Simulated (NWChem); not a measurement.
System: C2H9AlO; SMILES of its parts OC.[AlH2][CH3]

Input file for NWChem:

```
start job
memory heap 200 mb stack 900 mb global 1100 mb
geometry units angstroms noautosym nocenter noautoz
  Al     0.654524    -0.779944    -0.198916
  H      0.992549    -0.318211    -1.705571
  H      1.913446    -1.016351     0.777986
  C     -1.002942    -1.806933     0.089981
  H     -1.259869    -1.904703     1.158062
  H     -0.891183    -2.831920    -0.305505
  H     -1.876900    -1.372825    -0.425896
  C     -0.493896     2.033343    -0.122081
  O      0.231469     1.031422     0.582395
  H     -0.804188     2.831043     0.568081
  H     -1.387986     1.548381    -0.532699
  H      0.100799     2.448020    -0.950114
  H      1.003941     1.399018     1.030615
end
basis spherical
  Al library def2-svp
  H library def2-svp
  C library def2-svp
  O library def2-svp
end
dft
  xc b3lyp
  iterations 150
  mulliken
end
task dft energy
esp
  recalculate
  probe 0.07
  range 0.3
  factor 1.0
  spacing 0.02
end
task esp
```

All runs use the structure optimised with PBE0/def2-SVP.

Atomic charges in e: unrestrained fits to the electrostatic potential beside Mulliken populations; buried atoms are poorly determined by the fit.

Atoms are numbered as in the input.

### Question
What results follow from this input? (B3LYP/def2-SVP.) Quantities: ESP Al1; Mulliken Al1; ESP C4; Mulliken C4; ESP C8; Mulliken C8; ESP O9; Mulliken O9; relative RMS misfit of the potential (%).

### Answer
| Property | Result |
|---|---|
| ESP Al1 | 0.59 |
| Mulliken Al1 | 0.53 |
| ESP C4 | -0.28 |
| Mulliken C4 | -0.33 |
| ESP C8 | 0.23 |
| Mulliken C8 | 0.16 |
| ESP O9 | -0.41 |
| Mulliken O9 | -0.33 |
| relative RMS misfit of the potential (%) | 21 |
